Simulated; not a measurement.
The numbers below are computed, except where a source is named.
Question: These are the eigenvalues of the occupied orbitals of an atom or ion with whole-number occupations (hartree). Level of theory: Dirac Kohn-Sham, PBE, spin-unpolarised, spherical densities, finite nucleus; Fermi nuclear charge, rms radius of each element as measured or else 0.836 A^(1/3) + 0.57 fm (a radial shooting solver on a logarithmic mesh with Libxc functionals).

orbital  eigenvalue
1s1/2     -4694.256
2s1/2     -966.7469
2p1/2     -937.7348
2p3/2     -772.5255
3s1/2     -317.1055
3p1/2     -303.9449
3p3/2     -264.7290
3d3/2     -244.1523
3d5/2     -236.3001
4s1/2     -142.8382
4p1/2     -136.8950
4p3/2     -124.3038
4d3/2     -115.1402
4d5/2     -112.6270

Which element is it, and in what charge state? The configuration may be excited. Open shells, if any, fill j = l - 1/2 first.

Answer: Z = 95, americium, charge +52: Am52+ in [Kr] 4d7. The list shows which subshells hold electrons but not how many an open one holds; the 1s level, -4694.3 hartree, gives Z - s = 96.9 by -(Z - s)^2/2, which with screening and relativity narrows Z to a few neighbours, and the depths of the outer levels then fix element, charge and occupations together.

Run time: the run behind this took 0.08 s on one thread (processor not recorded).
